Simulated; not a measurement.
A set of 12 reactions (redistribution), with CCSD(T)/CBS values in kJ/mol:

```tsv
reaction	ΔE
`C[O][GeH]([F])[O]C` + `CO[SiH](F)S` → `C[O][GeH]([F])[SH]` + `CO[SiH](F)OC`	-64.4
`OB(O)[Te][SiH3]` + SiH₄ → `[SiH3][TeH]` + `OB(O)[SiH3]`	76.6
`BOB[SiH3]` + `OCOC[SiH3]` → `BCOCO` + `[SiH3]BO[SiH3]`	2.7
`[F][GeH2][SiH3]` + `CS[SiH2]S` → `[F][GeH2][SiH2]S` + `CS[SiH3]`	15.4
`C[Te][Te]C` + `CBC` → `C[Te]C` + `CB[Te]C`	41.9
`CO[SiH2]N[SiH2]Cl` + `OB(F)CF` → `CO[SiH2]B(O)F` + `FCN[SiH2]Cl`	140.6
`S[SiH2][SeH]` + `[CH3][AlH][C](=N)O` → `[CH3][AlH][C](=N)[SeH]` + `O[SiH2]S`	-29.2
`NC[SiH2]O` + `[SiH3]/C=C/[SiH3]` → `O[SiH2]/C=C/[SiH3]` + `NC[SiH3]`	5.5
`Cl[SiH]1BC1` + `C=C1N[SiH]1I` → `I[SiH]1BC1` + `C=C1N[SiH]1Cl`	-6.5
`CO[SiH2]N[SiH2]Cl` + `O[SiH2]S[SiH](O)O` → `O[SiH](O)S[SiH2]Cl` + `CO[SiH2]N[SiH2]O`	11.5
`BN(C)BC` + `[SiH3][SiH2]CS` → `CBCS` + `BN(C)[SiH2][SiH3]`	31.2
`[Br][SnH]([Br])[Br]` + `[CH3][In]([OH])[F]` → `[F][SnH]([Br])[Br]` + `[CH3][In]([OH])[Br]`	-31.1
```

Computed with an electronic-structure code on PBE0-D4/def2-TZVP structures; ΔE is electronic, products minus reactants. CCSD(T)/CBS adds triple-zeta CCSD(T) − MP2 to the extrapolated MP2 energy (def2 sets, frozen cores). This one scheme is used for every species. Double bonds are as drawn, so ΔE can hold a change between cis and trans. DFT in def2-TZVPP. B3LYP here is the variant with VWN-RPA as its local correlation; programs differ in this. def2 core potentials past Kr. For Br, Ge, I, In, Se, Sn, Te outer-core shells are correlated without core-valence functions, which leaves a few kJ/mol of doubt a bond. Scalar relativity is left out up to krypton. One conformer a species, not always the lowest. Close contacts that the SMILES don't draw, and that count in the energies: S···B 2.15 Å in `CBCS`.

Give the mean, mean absolute and largest difference (level minus CCSD(T)/CBS, kJ/mol) for: PBE-D4, PBE0-D4, ωB97M-V, B2PLYP, PBE, r2SCAN, B3LYP, HF/def2-TZVPP, SCS-MP2/def2-TZVPP, CCSD(T)/def2-TZVPP, HF/def2-QZVPP, HF/CBS(def2), MP2/CBS(def2), CCSD/CBS(def2). (An estimate is asked.)

The program gave:
| level | mean | mean absolute | largest |
| --- | --- | --- | --- |
| PBE-D4 | -1.3 | 5.0 | -21.5 |
| PBE0-D4 | -0.2 | 4.0 | 14.5 |
| ωB97M-V | 0.6 | 2.2 | 9.6 |
| B2PLYP | -0.9 | 2.1 | -4.8 |
| PBE | -2.0 | 5.5 | -25.9 |
| r2SCAN | -1.3 | 2.8 | -6.9 |
| B3LYP | -1.2 | 5.0 | -11.6 |
| HF/def2-TZVPP | 1.3 | 8.6 | 28.3 |
| SCS-MP2/def2-TZVPP | -1.0 | 2.3 | -7.1 |
| CCSD(T)/def2-TZVPP | -1.8 | 2.3 | -11.8 |
| HF/def2-QZVPP | 1.3 | 8.9 | 28.8 |
| HF/CBS(def2) | 1.3 | 9.0 | 28.9 |
| MP2/CBS(def2) | 1.4 | 3.0 | 12.5 |
| CCSD/CBS(def2) | 0.3 | 1.8 | 5.3 |

The largest T1 diagnostic in the set is 0.016, for `[CH3][In]([OH])[F]` (customary mark 0.02).

CCSD(T)/CBS is a level of theory with its own doubt, and the functionals carry their triple-zeta basis error, so these figures describe this set and don't rank the functionals.

Wall times of runs on species here (5 to 15 atoms): PBE-D4/def2-TZVPP single point (47 runs), 0.6 to 12 s each on 2 to 4 threads, plus one NVIDIA H100 GPU for 5 of the runs; wB97M-V/def2-TZVPP single point (47 runs), 2.2 to 52 s each on 2 to 4 threads, plus one NVIDIA H100 GPU for 5 of the runs; PBE0-D4/def2-TZVP relaxation (47 runs), 2 s to 2 min each on 2 to 4 threads, plus one NVIDIA H100 GPU for 9 of the runs; PBE0-D4/def2-TZVP vibrational analysis (31 runs), 9 s to 4.9 min each on 2 to 4 threads, plus one NVIDIA H100 GPU for 3 of the runs. They ran on various AMD EPYC, Arm Neoverse and Intel Xeon processors (where recorded). Some hosts and some GPUs were shared, so the times are rough. The program was a development build.
